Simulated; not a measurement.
The numbers below are computed, except where a source is named.
Species: Bi4+. Configuration: [Xe] 4f14 5d10 6s1 (the NIST ground configuration). Level of theory: scalar-relativistic Kohn-Sham, HCTH/407, spin-polarised, spherical densities, finite nucleus; open shells are filled with parallel spins first (spin-orbit coupling, left out, can overturn this in heavy ions); Fermi nuclear charge, rms radius 5.5211 fm (a radial shooting solver on a logarithmic mesh with Libxc functionals).

Local quantities along the radius. ELF = 1/(1 + alpha^2) is the electron localisation function; alpha = (tau - tau_W)/tau_unif compares the Pauli kinetic energy density with that of the uniform gas (summed over spins); 4 pi r^2 rho is in e/bohr; s = |grad rho|/(2 (3 pi^2)^(1/3) rho^(4/3)) is the reduced gradient; -r V(r) is the screened charge that the Kohn-Sham potential of spin up presents (atomic units). tau is taken from the large components.

r (bohr),ELF,alpha,4 pi r^2 rho,s,-r V(r)
0.0006036,1.000,0.02007,6.248,1.205,82.69
0.0008115,1.000,0.02120,9.689,1.016,82.57
0.001082,0.999,0.02291,14.66,0.8763,82.41
0.001455,0.999,0.02561,22.08,0.7691,82.20
0.001956,0.999,0.02983,32.53,0.6931,81.93
0.002609,0.999,0.03636,46.10,0.6447,81.57
0.003508,0.998,0.04755,63.49,0.6185,81.08
0.004717,0.995,0.06761,83.04,0.6148,80.43
0.006291,0.989,0.1053,101.1,0.6326,79.61
0.008458,0.966,0.1876,113.7,0.6718,78.52
0.01137,0.874,0.3793,115.9,0.7200,77.11
0.01517,0.616,0.7897,108.9,0.7258,75.37
0.02039,0.357,1.342,103.1,0.5824,73.14
0.02742,0.395,1.237,114.2,0.3447,70.42
0.03657,0.638,0.7527,141.6,0.2850,67.19
0.04916,0.740,0.5928,158.1,0.3833,63.20
0.0661,0.546,0.9117,140.2,0.4772,58.49
0.08816,0.350,1.363,124.0,0.3269,53.24
0.1185,0.591,0.8314,143.0,0.2157,47.26
0.1594,0.694,0.6635,138.2,0.3903,40.82
0.2125,0.346,1.374,93.16,0.4516,34.25
0.2858,0.465,1.072,91.38,0.1545,27.54
0.3842,0.719,0.6256,96.49,0.3174,21.21
0.5124,0.503,0.9942,56.78,0.5587,16.00
0.6889,0.334,1.413,30.56,0.4226,11.78
0.9262,0.657,0.7219,24.51,0.3990,8.706
1.235,0.622,0.7802,14.61,0.6590,6.607
1.661,0.389,1.253,5.465,1.080,5.428
2.233,0.229,1.833,1.376,1.908,4.793
2.978,0.111,2.837,0.2123,4.315,4.291
4.004,0.036,5.170,0.01308,13.23,4.518
5.384,0.003,18.70,0.0002265,65.34,4.226

On this mesh the ELF has minima near r = 0.024, 0.088, 0.25, 0.60 bohr, which separate the shells, and maxima near 0.049 (0.74), 0.14 (0.70), 0.38 (0.72), 1.1 (0.68).

Self-consistent cycle (total energy in hartree, residual of the potential): 1: -21494.20771, 3e+01; 2: -21524.98957, 1e+01; 3: -21532.93471, 1e+00; 4: -21532.79128, 1e+00; 5: -21532.87704, 3e-02; 6: -21532.88278, 2e-02; 7: -21532.88293, 1e-02; 8: -21532.88298, 2e-03; 9: -21532.88299, 6e-05; 10: -21532.88299, 2e-05; 11: -21532.88299, 8e-06; 12: -21532.88299, 2e-06; 13: -21532.88299, 2e-07; 14: -21532.88299, 2e-07; 15: -21532.88299, 4e-08; 16: -21532.88299, 2e-08; 17: -21532.88299, 2e-09.

Timing: the calculation behind this took 0.31 s of wall time on one thread of AMD EPYC 7R43. The host was shared with other jobs, which can slow a run.
